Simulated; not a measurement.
PBE against PBE0 for disilazane (SMILES [SiH3]N[SiH3]), multiplicity 1. Each level is taken at its own relaxed geometries (where no basis is named, def2-TZVP; correlated levels with the program's default frozen cores; DFT functionals carry a dispersion term only where D3 is named).

The structure compared is the lowest at PBE0 among those that both levels reach and that pass the checks made (modes over 15 cm⁻¹, clear bonding, no singlet with degenerate open orbitals and, where defined, T1 under 0.022 for singlets or 0.03 for open shells and <S²> within 0.1 of the pure value). Its geometry at PBE:

```xyz
10

Si     1.5177    -0.2586     0.3232
N      0.0085    -0.3459    -0.5389
Si    -1.5166     0.3928    -0.1427
H      2.6549    -0.1296    -0.6421
H      1.4546     0.9413     1.2093
H      1.7905    -1.4651     1.1718
H     -0.0166    -1.0134    -1.3090
H     -2.4823    -0.5483     0.5147
H     -2.1763     0.9091    -1.3837
H     -1.2345     1.5177     0.7975
```
Charge 0, spin multiplicity 1.

```
quantity                                                                                                                                          PBE  PBE0    MP2
----------------------------------------------------------------------------------------------------------------------------------------------  -----  ----  -----
lost Si–H, Si–H, Si–H, N–Si …; formed Si–Si, Si–H, N–H, N–H … (bonds: 3 H–N, 4 H–Si, 1 N–Si, 1 Si–Si) (C1) above [SiH3]N[SiH3] (Cs) (kcal/mol)   37.9     …   51.5
mean N–H bond (Å)                                                                                                                               1.019     …  1.014
mean N–Si bond (Å)                                                                                                                              1.740     …  1.732
mean Si–H bond (Å)                                                                                                                              1.497     …  1.479
highest mode (cm⁻¹)                                                                                                                              3486     …   3570
harmonic zero-point energy (kcal/mol)                                                                                                           40.16     …  42.38
```

Problem. Estimate the withheld PBE0 values from the levels shown.

Solution. 
- lost Si–H, Si–H, Si–H, N–Si …; formed Si–Si, Si–H, N–H, N–H … (bonds: 3 H–N, 4 H–Si, 1 N–Si, 1 Si–Si) (C1) above [SiH3]N[SiH3] (Cs) (kcal/mol), PBE0: 42.0
- mean N–H bond (Å), PBE0: 1.011
- mean N–Si bond (Å), PBE0: 1.726
- mean Si–H bond (Å), PBE0: 1.487
- highest mode (cm⁻¹), PBE0: 3596
- harmonic zero-point energy (kcal/mol), PBE0: 41.44

PBE − PBE0: lost Si–H, Si–H, Si–H, N–Si …; formed Si–Si, Si–H, N–H, N–H … (bonds: 3 H–N, 4 H–Si, 1 N–Si, 1 Si–Si) (C1) above [SiH3]N[SiH3] (Cs) (kcal/mol) -4.1; mean N–H bond (Å) +0.008; mean N–Si bond (Å) +0.014; mean Si–H bond (Å) +0.009; highest mode (cm⁻¹) -111; harmonic zero-point energy (kcal/mol) -1.28.

Energy differences are electronic, without zero-point terms. The ab initio and DFT runs are restricted. MP2 started from a stationary point reached with PBE/def2-TZVP. Only some starts were tried; other isomers or loose complexes may lie lower. Modes are matched by rank, not by symmetry. 

PBE0 is itself an approximate functional, so these are differences between two approximations. Differences are taken before rounding.
Bonds are judged by distance (1.2 times the sum of covalent radii, 1.32 for bridging hydrogen, 1.5 where pieces are held stiffly; atoms across a flat four-ring of two O, N, S or halogen bridges, and doubly bridged s-block atoms, are not joined).
